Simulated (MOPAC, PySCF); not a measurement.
C14, neutral singlet in the gas phase. The multiplicity was assumed; other spin states weren't computed. The geometry has D7h symmetry (within 0.05 Å) and had no frequency check at the DFT level, so a distortion to lower symmetry isn't ruled out.

Cartesian coordinates (Å):
```xyz
14

C      2.8564    -0.0054    -0.0026
C      2.6447     1.2675    -0.0048
C      1.7852     2.2301    -0.0067
C      0.6581     2.8583    -0.0078
C     -0.6303     2.7866    -0.0067
C     -1.8242     2.2967    -0.0045
C     -2.5711     1.2444    -0.0010
C     -2.9325     0.0056     0.0026
C     -2.5759    -1.2346     0.0059
C     -1.8330    -2.2897     0.0082
C     -0.6410    -2.7842     0.0080
C      0.6472    -2.8608     0.0063
C      1.7768    -2.2369     0.0033
C      2.6398    -1.2775    -0.0002
```
Charge 0, spin multiplicity 1.

All levels are single points at this geometry (B3LYP-D3(BJ)/def2-SVP); Pople sets use spherical d functions. Orbital energies aren't observables, and empty levels follow the basis.

AM1 in MOPAC gives HOMO (eV) = -8.79.

### Question
Estimate the HOMO (eV) from each of these levels: PBE0-D3(BJ)/def2-SVP in PySCF; PBE/6-31G* in PySCF; PM3 in MOPAC; PM6 in MOPAC; PM7 in MOPAC.

### Answer

```tsv
level	HOMO (eV)
PBE0-D3(BJ)/def2-SVP in PySCF	-7.10
PBE/6-31G* in PySCF	-5.97
PM3 in MOPAC	-8.62
PM6 in MOPAC	-9.45
PM7 in MOPAC	-9.14
```
